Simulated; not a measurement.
Reactions of C$_{2}$H$_{9}$ClSi$_{2}$, SMILES `[SiH3]CC[SiH2]Cl`.

Computed with an electronic-structure code on PBE0-D4/def2-TZVP structures; ΔE is electronic, products minus reactants. CBS: MP2 limit from def2 TZ/QZ plus the TZ coupled-cluster correction, frozen cores. This one scheme is used for every species. Double bonds are as drawn, so ΔE can hold a change between cis and trans. Functionals use def2-TZVPP. B3LYP here is the variant with VWN-RPA as its local correlation; programs differ in this. For Ge outer-core shells are correlated without core-valence functions, which leaves a few kJ/mol of doubt a bond. Scalar relativity is left out up to krypton. Each species was taken in one conformer, which may not be the lowest.

| reaction | CCSD(T)/CBS(def2) (eV) |
| --- | --- |
| `[SiH3]CC[SiH2]Cl` + `BN` → `BN[SiH2]Cl` + `CC[SiH3]` | -0.56 |
| `[SiH3]CC[SiH2]Cl` + `[CH3][AlH][OH]` → `[CH3][AlH][O]C[SiH3]` + `C[SiH2]Cl` | 0.59 |
| `[SiH3]CC[SiH2]Cl` + `C#CO` → `C#COC[SiH3]` + `C[SiH2]Cl` | 0.42 |
| `[SiH3]CC[SiH2]Cl` + `CC=N` → `C/C=N\[SiH2]Cl` + `CC[SiH3]` | ? |
| `[SiH3]CC[SiH2]Cl` + `[SH][GeH2][Cl]` → `Cl[SiH2][S][GeH2][Cl]` + `CC[SiH3]` | -0.75 |
| `[SiH3]CC[SiH2]Cl` + CH₃OH → `OC[SiH2]Cl` + `CC[SiH3]` | ? |
| `[SiH3]CC[SiH2]Cl` + `F[SiH2]P` → `P[SiH2]Cl` + `F[SiH2]CC[SiH3]` | 0.00 |
| `[SiH3]CC[SiH2]Cl` + `CCN[SiH3]` → `[SiH3]CC[SiH3]` + `CCN[SiH2]Cl` | -0.19 |
| `[SiH3]CC[SiH2]Cl` + `O[SiH3]` → `[SiH3]OC[SiH2]Cl` + `C[SiH3]` | 0.54 |
| `[SiH3]CC[SiH2]Cl` + `C=C[SiH](O)O` → `O[SiH](O)/C=C\[SiH2]Cl` + `CC[SiH3]` | ? |

(1) Fill in the missing values. (An estimate is asked.)

Largest T1 diagnostic: 0.013, for `C#CO`.

## Answers

(1) The calculation gave: `[SiH3]CC[SiH2]Cl` + `CC=N` → `C/C=N\[SiH2]Cl` + `CC[SiH3]`: -0.52 eV; `[SiH3]CC[SiH2]Cl` + CH₃OH → `OC[SiH2]Cl` + `CC[SiH3]`: +0.08 eV; `[SiH3]CC[SiH2]Cl` + `C=C[SiH](O)O` → `O[SiH](O)/C=C\[SiH2]Cl` + `CC[SiH3]`: -0.06 eV.

Wall-clock times of runs on species here (5 to 14 atoms): PBE0-D4/def2-TZVPP single point (26 runs), 0.45 to 15 s each on 2 to 4 threads, plus one NVIDIA H100 GPU for 3 of the runs; PBE0-D4/def2-TZVP vibrational analysis (19 runs), 9 s to 5 min each on 2 to 4 threads. They ran on various AMD EPYC, Arm Neoverse and Intel Xeon processors (where recorded). Some hosts and some GPUs were shared, so the times are rough. The program was a development build.
